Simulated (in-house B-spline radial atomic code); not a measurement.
Whole-atom quantities along the 39-electron series, configuration [Kr] 4d3. Breit and QED terms are first order and not part of the total energy; the density at the nucleus is averaged over the nuclear charge. Computed with a B-spline radial code for spherical atoms: Dirac-Hartree-Fock, average of the configuration, finite nuclei.

| ion | Z | E/Z² (Eh) | Σ<r²> (bohr²) | n(0)/Z³ (bohr⁻³) | Lamb diamagnetic shielding (ppm) | repulsion over attraction | Breit energy (eV) | self-energy (eV) | vacuum polarisation (eV) | Dirac less non-relativistic energy (Eh) |
| --- | --- | --- | --- | --- | --- | --- | --- | --- | --- | --- |
| Os37+ | 76 | -2.8505 | 2.7743 | 3.491 | 9071.94 | 0.092412 | 496.46 | 423.21 | -78.464 | -982.35 |
| Ir38+ | 77 | -2.8639 | 2.6703 | 3.6402 | 9242.73 | 0.091146 | 519.26 | 445.34 | -83.779 | -1042.49 |
| Pt39+ | 78 | -2.8774 | 2.5719 | 3.7891 | 9415.62 | 0.089903 | 542.81 | 468.44 | -89.413 | -1105.58 |
| Au40+ | 79 | -2.8907 | 2.4785 | 3.9498 | 9590.76 | 0.08868 | 567.14 | 492.56 | -95.404 | -1171.8 |
| Hg41+ | 80 | -2.9041 | 2.39 | 4.1141 | 9768.19 | 0.087478 | 592.28 | 517.75 | -101.76 | -1241.22 |
| Tl42+ | 81 | -2.9175 | 2.3059 | 4.2928 | 9948.08 | 0.086295 | 618.24 | 544.06 | -108.52 | -1314.04 |
| Pb43+ | 82 | -2.9309 | 2.2259 | 4.4765 | 10130.5 | 0.085132 | 645.04 | 571.52 | -115.7 | -1390.34 |
| Bi44+ | 83 | -2.9442 | 2.1498 | 4.6724 | 10315.5 | 0.083986 | 672.71 | 600.2 | -123.32 | -1470.3 |
| Po45+ | 84 | -2.9577 | 2.0774 | 4.8705 | 10503.2 | 0.082858 | 701.26 | 630.13 | -131.41 | -1554.01 |
| At46+ | 85 | -2.9711 | 2.0083 | 5.1074 | 10693.9 | 0.081746 | 730.74 | 661.37 | -140.07 | -1641.81 |
| Rn47+ | 86 | -2.9845 | 1.9424 | 5.2786 | 10887 | 0.080654 | 761.11 | 693.95 | -149.1 | -1733.32 |
| Fr48+ | 87 | -2.9981 | 1.8795 | 5.5275 | 11083.7 | 0.079574 | 792.49 | 727.98 | -158.84 | -1829.46 |
| Ra49+ | 88 | -3.0117 | 1.8194 | 5.7799 | 11283.6 | 0.07851 | 824.85 | 763.53 | -169.18 | -1930 |
| Ac50+ | 89 | -3.0253 | 1.762 | 6.09 | 11487.2 | 0.077457 | 858.25 | 800.67 | -180.29 | -2035.46 |
| Th51+ | 90 | ? | ? | ? | ? | ? | ? | ? | ? | ? |
| Pa52+ | 91 | -3.0529 | 1.6544 | 6.692 | 11904.7 | 0.075396 | 928.2 | 880 | -204.51 | -2260.71 |
| U53+ | 92 | -3.0667 | 1.604 | 6.9234 | 12118.3 | 0.074391 | 964.76 | 922.36 | -217.52 | -2380.5 |
| Np54+ | 93 | ? | ? | ? | ? | ? | ? | ? | ? | ? |
| Pu55+ | 94 | -3.0949 | 1.5093 | 7.6224 | 12559.4 | 0.072405 | 1041.46 | 1013.12 | -246.69 | -2637.87 |
| Am56+ | 95 | ? | ? | ? | ? | ? | ? | ? | ? | ? |
| Cm57+ | 96 | -3.1236 | 1.422 | 8.5164 | 13019.6 | 0.070457 | 1123.13 | 1112.46 | -280.17 | -2919.84 |
| Bk58+ | 97 | -3.1382 | 1.381 | 8.9744 | 13256.6 | 0.069499 | 1165.87 | 1165.51 | -298.51 | -3070.23 |
| Cf59+ | 98 | -3.1529 | 1.3415 | 9.4333 | 13498.6 | 0.068553 | 1209.94 | 1220.93 | -317.97 | -3227.2 |
| Es60+ | 99 | -3.1678 | 1.3035 | 9.9452 | 13746.2 | 0.067615 | 1255.4 | 1278.86 | -338.84 | -3391.4 |

Q: Fill in the row of Th51+.

A: E/Z² (Eh): -3.039; Σ<r²> (bohr²): 1.707; n(0)/Z³ (bohr⁻³): 6.3224; Lamb diamagnetic shielding (ppm): 11693.6; repulsion over attraction: 0.076423; Breit energy (eV): 892.65; self-energy (eV): 839.45; vacuum polarisation (eV): -191.86; Dirac less non-relativistic energy (Eh): -2145.19.

Q: Fill in the row of Np54+.

A: E/Z² (Eh): -3.0808; Σ<r²> (bohr²): 1.5556; n(0)/Z³ (bohr⁻³): 7.3594; Lamb diamagnetic shielding (ppm): 12337.7; repulsion over attraction: 0.073386; Breit energy (eV): 1002.59; self-energy (eV): 966.73; vacuum polarisation (eV): -231.94; Dirac less non-relativistic energy (Eh): -2506.98.

Q: Fill in the row of Am56+.

A: E/Z² (Eh): -3.1092; Σ<r²> (bohr²): 1.4648; n(0)/Z³ (bohr⁻³): 8.0119; Lamb diamagnetic shielding (ppm): 12786.6; repulsion over attraction: 0.071428; Breit energy (eV): 1081.63; self-energy (eV): 1061.67; vacuum polarisation (eV): -262.74; Dirac less non-relativistic energy (Eh): -2775.42.

Q: With what power of Z does the column «Breit energy (eV)» change over this range?

A: A fit of the logarithm of its size against log Z from Z = 76 to 99 has slope 3.51.

Timing: 48 timed runs behind this took 0.04 to 1.2 s of wall time each (median 0.2 s), on one thread (processor not recorded).
